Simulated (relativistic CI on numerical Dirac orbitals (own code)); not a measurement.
## Forbidden transitions in Th49+

Calculated at this level of theory: Dirac-Coulomb-Breit CI, separate exchange-only KLI orbitals for each configuration, model QED (radiative potential, 1s self-energy scaled to tabulated hydrogen-like ionisation energies), unscaled Slater integrals (own radial code, finite nucleus).

Configuration list (outside the closed core [Ar] 3d10): 4s2.4p6.4d5, 4s2.4p6.4d4.4f, 4s2.4p5.4d6, 4s2.4p5.4d5.4f, 4s.4p6.4d6, 4s.4p6.4d5.4f, 4s2.4p6.4d4.5s, 4s2.4p6.4d3.4f.5s, 4s2.4p6.4d4.5p, 4s2.4p6.4d4.5d, 4s2.4p5.4d5.5s, 4p6.4d6.4f, 4s2.4p6.4d4.5f, 4s.4p6.4d4.4f.5s, 4s2.4p6.4d3.5s.5p, 4s2.4p6.4d4.5g, 4s2.4p6.4d4.6s, 4p6.4d7, 4p5.4d8, 4p5.4d7.4f, 4s2.4p6.4d3.5s2, 4s2.4p6.4d2.4f.5s2, 4s2.4p5.4d3.4f.5s2, 4s.4p6.4d3.4f.5s2. Double excitations out of closed p, d and f shells are left out; levels of such configurations are missing from the list, as are those of other unlisted configurations, and high levels can miss mixing partners. These lack a partner that the ground configuration has and come out too high: 4s2.4p5.4d5.5s.

| λ vac (nm) | Lower | Upper | Type | A (s⁻¹) | gf | Branching (%) |
| --- | --- | --- | --- | --- | --- | --- |
| 20.843 | 4s2.4p6.4d5 6S_5/2 [2] | 4s2.4p6.4d5 4P_3/2 [18] | M1 | 6.99e+05 | 1.82e-05 | 27.1 |
| 21.026 | 4s2.4p6.4d5 2F_7/2 [8] | 4s2.4p6.4d5 2G_9/2 [25] | M1 | 3.76e+05 | 2.49e-05 | 77.6 |
| 21.028 | 4s2.4p6.4d5 2G_9/2 [6] | 4s2.4p6.4d5 2G_7/2 [24] | M1 | 3.54e+05 | 1.88e-05 | 39.5 |
| 21.067 | 4s2.4p6.4d5 4G_7/2 [3] | 4s2.4p6.4d5 4F_5/2 [22] | M1 | 5.56e+05 | 2.22e-05 | 31.4 |
| 21.907 | 4s2.4p6.4d5 4G_7/2 [3] | 4s2.4p6.4d5 2H_9/2 [19] | M1 | 2.49e+05 | 1.79e-05 | 15.0 |
| 21.943 | 4s2.4p6.4d5 4G_11/2 [13] | 4s2.4p6.4d5 2H_11/2 [30] | M1 | 1.24e+06 | 1.08e-04 | 57.6 |
| 22.197 | 4s2.4p6.4d5 4D_7/2 [12] | 4s2.4p6.4d5 2F_7/2 [29] | M1 | 7.73e+05 | 4.57e-05 | 27.9 |
| 22.260 | 4s2.4p6.4d5 2H_11/2 [4] | 4s2.4p6.4d5 2H_9/2 [19] | M1 | 3.12e+05 | 2.32e-05 | 18.8 |
| 22.328 | 4s2.4p6.4d5 6S_5/2 [11] | 4s2.4p6.4d5 4P_5/2 [28] | M1 | 3.03e+06 | 1.36e-04 | 75.3 |
| 22.377 | 4s2.4p6.4d5 4G_9/2 [14] | 4s2.4p6.4d5 2H_11/2 [30] | M1 | 3.85e+05 | 3.47e-05 | 17.8 |
| 22.786 | 4s2.4p6.4d5 4G_9/2 [14] | 4s2.4p6.4d5 2F_7/2 [29] | M1 | 9.11e+05 | 5.67e-05 | 32.9 |
| 23.006 | 4s2.4p6.4d5 6S_5/2 [2] | 4s2.4p6.4d5 4D_7/2 [12] | M1 | 3.76e+05 | 2.39e-05 | 24.8 |
| 23.346 | 4s2.4p6.4d5 4G_7/2 [3] | 4s2.4p6.4d5 2F_5/2 [17] | M1 | 4.88e+05 | 2.39e-05 | 34.1 |
| 23.478 | 4s2.4p6.4d5 2G_9/2 [6] | 4s2.4p6.4d5 2H_9/2 [19] | M1 | 9.43e+05 | 7.79e-05 | 56.8 |
| 23.818 | 4s2.4p6.4d5 4D_3/2 [5] | 4s2.4p6.4d5 4P_3/2 [18] | M1 | 1.23e+06 | 4.18e-05 | 47.6 |
| 23.830 | 4s2.4p6.4d5 4P_3/2 [18] | 4s2.4p6.4d5 4D_3/2 [31] | M1 | 1.37e+06 | 4.66e-05 | 39.9 |
| 24.426 | 4s2.4p6.4d5 4D_7/2 [12] | 4s2.4p6.4d5 4P_5/2 [28] | M1 | 6.55e+05 | 3.52e-05 | 16.3 |
| 24.454 | 4s2.4p6.4d5 2D_5/2 [1] | 4s2.4p6.4d5 4D_3/2 [5] | M1 | 1.33e+06 | 4.77e-05 | 100.0 |
| 24.457 | 4s2.4p6.4d5 2F_7/2 [8] | 4s2.4p6.4d5 4F_5/2 [22] | M1 | 5.48e+05 | 2.95e-05 | 31.0 |
| 24.578 | 4s2.4p6.4d5 4D_3/2 [5] | 4s2.4p6.4d5 4D_1/2 [16] | M1 | 1.29e+06 | 2.34e-05 | 67.9 |
| 24.753 | 4s2.4p6.4d5 2H_11/2 [4] | 4s2.4p6.4d5 2I_13/2 [15] | M1 | 2.01e+05 | 2.58e-05 | 99.7 |
| 25.018 | 4s2.4p6.4d5 2D_5/2 [1] | 4s2.4p6.4d5 4G_7/2 [3] | M1 | 6.16e+05 | 4.63e-05 | 99.7 |
| 25.240 | 4s2.4p6.4d5 6S_5/2 [2] | 4s2.4p6.4d5 6S_5/2 [11] | M1 | 2.41e+06 | 1.38e-04 | 90.8 |
| 25.277 | 4s2.4p6.4d5 4G_7/2 [3] | 4s2.4p6.4d5 4G_9/2 [14] | M1 | 5.33e+05 | 5.10e-05 | 52.5 |
| 25.748 | 4s2.4p6.4d5 2H_11/2 [4] | 4s2.4p6.4d5 4G_9/2 [14] | M1 | 3.42e+05 | 3.40e-05 | 33.7 |
| 26.044 | 4s2.4p6.4d5 4G_7/2 [3] | 4s2.4p6.4d5 4D_7/2 [12] | M1 | 5.45e+05 | 4.43e-05 | 35.9 |
| 26.347 | 4s2.4p6.4d5 2H_11/2 [4] | 4s2.4p6.4d5 4G_11/2 [13] | M1 | 8.70e+05 | 1.09e-04 | 85.6 |
| 26.381 | 4s2.4p6.4d5 2D_5/2 [7] | 4s2.4p6.4d5 2F_5/2 [17] | M1 | 5.09e+05 | 3.19e-05 | 35.6 |
| 28.295 | 4s2.4p6.4d5 2G_9/2 [6] | 4s2.4p6.4d5 4D_7/2 [12] | M1 | 3.45e+05 | 3.31e-05 | 22.7 |
| 28.654 | 4s2.4p6.4d5 2D_5/2 [1] | 4s2.4p6.4d5 6S_5/2 [2] | M1 | 1.33e+06 | 9.84e-05 | 100.0 |

Terms are leading LS components. Brackets give the number of a level in order of energy, since labels repeat. The list gives strong lines, with weight on those to low levels, among the lowest 400 of 10805 levels, so that lines to higher ones, which can be the strongest, are missing. Levels whose partners in the same complex of configurations lie outside the list can be far off, and so can their lines. Rates are taken at the computed energies, electric ones in the length gauge.

At this charge energies of transitions that change n are usually good to better than 1 %, and those within a shell (Δn = 0) to a few per cent.

LS names give the leading component of a level, which can be under half, so a name can repeat, a term be missing and a line seem to break the LS rules.

Timing: the run behind this took 9.2 s of wall time on one thread of Intel Xeon 6975P-C (Granite Rapids). The host was shared with other jobs, which can slow a run.
